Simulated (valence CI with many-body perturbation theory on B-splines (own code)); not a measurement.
**Cm LXV: electric-dipole lines**

Calculated by configuration interaction combined with many-body perturbation theory (CI+MBPT): four valence electrons over a frozen Dirac-Fock core [Ar] 3d10, a basis of 11 s, 11 p, 9 d, 7 f, 5 g, 2 h, 1 i functions for each j, with the one-electron correlation potential Σ1 (screened to all orders), the two-electron term Σ2, the three-electron term Σ3, Breit, model QED; selected single and double excitations, second order for the rest (own B-spline code, finite nucleus).

The last digits are not significant, and no measured levels were compared; by estimate large intervals hold to a few tenths of a per cent, small ones and those within an open d or f shell to about a per cent.

Lines 1 to 50 of 269 in falling wavelength, among levels below 1317.6 eV, chosen from the strongest by gf and those to the six lowest levels. Wavelengths and rates use the calculated energies. Electric multipoles are in the length gauge, E1 and E2 with the static RPA response of the core. Weak lines are less certain than strong ones. Lines between different terms over intervals too small for the method are left out, as are lines whose strength nearly cancels. The highest levels of a list are the least certain.

Levels are named by their leading jj configuration (3d3/2^4 stands for four electrons in 3d with j = 3/2), which in mixed levels can hold well under half, so a name can repeat and another be missing. Letters in brackets count levels of one name in rising energy.

| λ vac (nm) | Upper | Lower | A (s⁻¹) | log gf | Branch % |
| --- | --- | --- | --- | --- | --- |
| 9.603 | (4s 4p1/2 4p3/2 4d3/2) J=3 [a] | (4s^2 4p3/2 4d3/2) J=2 | 9.61e+09 | -1.03 | 3.5 |
| 9.056 | (4s 4p1/2 4p3/2 4d5/2) J=4 [a] | (4s^2 4p3/2 4d5/2) J=4 | 6.84e+09 | -1.12 | 21.7 |
| 8.907 | (4s 4p1/2^2 4d3/2) J=2 | (4s^2 4p1/2 4d3/2) J=1 | 2.03e+10 | -0.92 | 15.7 |
| 8.897 | (4s 4p1/2 4p3/2 4d3/2) J=4 | (4s^2 4p3/2 4d3/2) J=3 | 2.40e+10 | -0.59 | 28.0 |
| 8.494 | (4s 4p1/2 4p3/2 4d5/2) J=4 [b] | (4s^2 4p3/2 4d5/2) J=3 | 1.05e+10 | -0.99 | 0.8 |
| 8.168 | (4s 4p1/2 4p3/2 4d3/2) J=2 [b] | (4s^2 4p3/2 4d3/2) J=2 | 2.60e+10 | -0.89 | 0.5 |
| 8.159 | (4s 4p1/2 4p3/2 4d5/2) J=5 | (4s^2 4p3/2 4d5/2) J=4 | 3.42e+10 | -0.43 | 99.8 |
| 8.124 | (4s 4p1/2 4p3/2 4d5/2) J=3 [a] | (4s^2 4p3/2 4d5/2) J=2 | 1.42e+10 | -1.01 | 1.0 |
| 8.092 | (4s 4p1/2^2 4f5/2) J=2 | (4s^2 4p1/2 4f5/2) J=2 | 1.47e+10 | -1.14 | 1.5 |
| 8.081 | (4s 4p1/2^2 4p3/2) J=2 | (4s^2 4p1/2 4p3/2) J=2 | 2.84e+10 | -0.86 | 47.1 |
| 8.018 | (4s 4p1/2 4p3/2 4d3/2) J=1 [b] | (4s^2 4p3/2 4d3/2) J=0 | 2.47e+10 | -1.15 | 0.3 |
| 7.997 | (4s 4p1/2 4p3/2 4d5/2) J=4 [c] | (4s^2 4p3/2 4d5/2) J=3 | 2.36e+10 | -0.69 | 0.6 |
| 7.989 | (4s 4p1/2 4p3/2^2) J=3 | (4s^2 4p3/2^2) J=2 | 2.98e+10 | -0.70 | 2.5 |
| 7.984 | (4s 4p1/2^2 4f5/2) J=3 | (4s^2 4p1/2 4f5/2) J=2 | 4.34e+10 | -0.54 | 5.4 |
| 7.961 | (4s 4p1/2^2 4d5/2) J=3 | (4s^2 4p1/2 4d5/2) J=3 | 2.95e+10 | -0.71 | 3.3 |
| 7.958 | (4p1/2^2 4p3/2^2) J=2 | (4s 4p1/2 4p3/2^2) J=1 [b] | 1.25e+10 | -1.23 | 0.2 |
| 7.940 | (4s 4p1/2 4p3/2 4d3/2) J=2 [c] | (4s^2 4p3/2 4d3/2) J=1 | 1.97e+10 | -1.03 | 0.2 |
| 7.927 | (4s 4p1/2 4p3/2 4d3/2) J=3 [b] | (4s^2 4p3/2 4d3/2) J=2 | 1.53e+10 | -0.99 | 0.2 |
| 7.880 | (4s 4p1/2^2 4d5/2) J=3 | (4s^2 4p1/2 4d5/2) J=2 | 4.10e+10 | -0.57 | 4.6 |
| 7.854 | (4s 4p1/2 4p3/2 4d3/2) J=1 [c] | (4s^2 4p3/2 4d3/2) J=1 | 4.09e+10 | -0.95 | 0.5 |
| 7.844 | (4p1/2^2 4p3/2^2) J=2 | (4s 4p1/2 4p3/2^2) J=2 [b] | 2.89e+10 | -0.87 | 0.6 |
| 7.810 | (4s 4p1/2^2 4f7/2) J=4 | (4s^2 4p1/2 4f7/2) J=4 | 3.35e+10 | -0.56 | 7.3 |
| 7.805 | (4s 4p1/2 4p3/2 4d5/2) J=3 [b] | (4s^2 4p3/2 4d5/2) J=2 | 2.38e+10 | -0.82 | 1.2 |
| 7.798 | (4s 4p1/2 4p3/2 4d3/2) J=3 [c] | (4s^2 4p3/2 4d3/2) J=3 | 4.25e+10 | -0.57 | 0.6 |
| 7.789 | (4s 4p1/2^2 4f7/2) J=4 | (4s^2 4p1/2 4f7/2) J=3 | 5.71e+10 | -0.33 | 12.4 |
| 7.776 | (4s 4p1/2^2 4p3/2) J=2 | (4s^2 4p1/2 4p3/2) J=1 | 3.18e+10 | -0.84 | 52.9 |
| 7.768 | (4p1/2^2 4p3/2^2) J=2 | (4s 4p1/2 4p3/2^2) J=1 [a] | 1.02e+10 | -1.33 | 0.2 |
| 7.745 | (4s 4p1/2 4p3/2 4d5/2) J=1 [a] | (4s^2 4p3/2 4d5/2) J=2 | 2.69e+10 | -1.14 | 2.0 |
| 7.744 | (4s 4p1/2 4p3/2 4d5/2) J=1 [c] | (4s^2 4p3/2 4d5/2) J=1 | 3.79e+10 | -0.99 | 1.2 |
| 7.689 | (4s 4p1/2^2 4d3/2) J=1 | (4s^2 4p1/2 4d3/2) J=2 | 6.51e+10 | -0.76 | 48.5 |
| 7.675 | (4s 4p1/2 4p3/2^2) J=1 [a] | (4s^2 4p3/2^2) J=0 | 2.77e+10 | -1.13 | 0.6 |
| 7.652 | (4s 4p1/2 4p3/2 4d5/2) J=2 [c] | (4s^2 4p3/2 4d5/2) J=1 | 4.27e+10 | -0.73 | 0.8 |
| 7.630 | (4s 4p1/2^2 4f5/2) J=2 | (4s^2 4p1/2 4f5/2) J=3 | 6.65e+10 | -0.54 | 6.8 |
| 7.592 | (4s 4p1/2 4p3/2 4d5/2) J=2 [b] | (4s^2 4p3/2 4d5/2) J=2 | 3.46e+10 | -0.83 | 1.7 |
| 7.554 | (4s 4p1/2^2 4f7/2) J=3 | (4s^2 4p1/2 4f7/2) J=4 | 6.59e+10 | -0.40 | 12.6 |
| 7.535 | (4s 4p1/2^2 4f7/2) J=3 | (4s^2 4p1/2 4f7/2) J=3 | 2.07e+10 | -0.91 | 4.0 |
| 7.535 | (4s 4p1/2^2 4f5/2) J=3 | (4s^2 4p1/2 4f5/2) J=3 | 3.98e+10 | -0.63 | 5.0 |
| 7.501 | (4s^2 4p3/2^2) J=2 | (4s^2 4p1/2 4d3/2) J=2 | 3.15e+09 | -1.88 | 43.7 |
| 7.499 | (4s 4p1/2 4p3/2^2) J=1 [b] | (4s^2 4p3/2^2) J=0 | 1.64e+10 | -1.38 | 0.2 |
| 7.411 | (4s 4p1/2^2 4d3/2) J=2 | (4s^2 4p1/2 4d3/2) J=2 | 4.39e+10 | -0.74 | 34.0 |
| 7.402 | (4s 4p1/2^2 4d5/2) J=2 | (4s^2 4p1/2 4d5/2) J=3 | 7.15e+10 | -0.53 | 7.4 |
| 7.386 | (4p1/2^2 4p3/2^2) J=0 | (4s 4p1/2 4p3/2^2) J=1 [b] | 6.43e+10 | -1.28 | 1.3 |
| 7.342 | (4s 4p1/2 4p3/2 4d5/2) J=3 [d] | (4s^2 4p3/2 4d5/2) J=3 | 4.17e+10 | -0.63 | 0.8 |
| 7.332 | (4s 4p1/2^2 4d5/2) J=2 | (4s^2 4p1/2 4d5/2) J=2 | 1.95e+10 | -1.10 | 2.0 |
| 7.266 | (4s 4p1/2 4p3/2 4d5/2) J=4 [b] | (4s^2 4p3/2 4d5/2) J=4 | 2.34e+10 | -0.78 | 1.8 |
| 7.227 | (4s 4p1/2 4p3/2 4d5/2) J=2 [d] | (4s^2 4p3/2 4d5/2) J=3 | 5.56e+10 | -0.66 | 0.8 |
| 7.222 | (4p1/2^2 4p3/2^2) J=0 | (4s 4p1/2 4p3/2^2) J=1 [a] | 1.05e+11 | -1.09 | 2.1 |
| 7.160 | (4s 4p1/2 4p3/2 4d5/2) J=1 [b] | (4s^2 4p3/2 4d5/2) J=2 | 2.02e+10 | -1.33 | 0.7 |
| 7.121 | (4s 4p1/2^2 4p3/2) J=1 | (4s^2 4p1/2 4p3/2) J=2 | 8.93e+10 | -0.69 | 2.6 |
| 7.087 | (4s 4p1/2 4p3/2^2) J=1 [a] | (4s^2 4p3/2^2) J=2 | 3.04e+10 | -1.16 | 0.7 |

**Question.** How does gf follow from A for the line at 8.168 nm?

**Answer.** gf = 1.4992 × (2J+1)_upper × A / σ², with σ = 1224243 cm⁻¹ and 2J+1 = 5: gf = 0.130.

The run behind this took 3.2 min (wall time) on one thread of Intel Xeon Platinum 8488C (Sapphire Rapids). The host was shared with other jobs.
